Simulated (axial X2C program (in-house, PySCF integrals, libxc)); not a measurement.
Which molecule has these constants?

Calculated with an in-house all-electron X2C program for linear molecules (integrals from PySCF), spin-free (one-electron X2C) or two-component (2c: spin–orbit coupling with atomic mean-field Coulomb and Gaunt terms, which also bring small scalar terms), in Dyall basis sets with cores contracted in-house; open shells are unrestricted.

A two-component PBE0 calculation in a Dyall 3-zeta basis gave Re = 1.780 Å, ωe = 661.7 cm⁻¹, De = 4.80 eV, dipole magnitude 4.02 D, Ω = 5/2.

Which molecule is it?
A. SgF
B. WF
C. CrF

C. The others have SgF 1.897 Å and 652.5 cm⁻¹ (Ω = 1/2); WF 1.884 Å and 644.9 cm⁻¹ (Ω = 5/2).

Each entry is the lowest single determinant of a limited PBE0 search at one distance. De goes to single-determinant-based atoms at the same level (for ions the charge split of lowest energy) and is withheld (n/a) where an atom does not fit its ground term or J level. Main or longest-lived isotopes. One determinant is a doubtful description, or other states lie close, for CrF, SgF, WF; these need not be ground states, and all values refer to the states named. With several unpaired electrons the Ω given is that of one determinant, not necessarily of the lowest component. Some light 2c atoms are not at their ground J level, so De misses part of their lowering (0.04 eV or less). The functionals have no current term, which raises determinants with orbital currents.

Cost: 3 timed runs behind this (inputs of 2 atoms) took 6.7 to 23 s of wall time each, on one thread of various Arm Neoverse processors. The hosts were shared, so the times are rough.
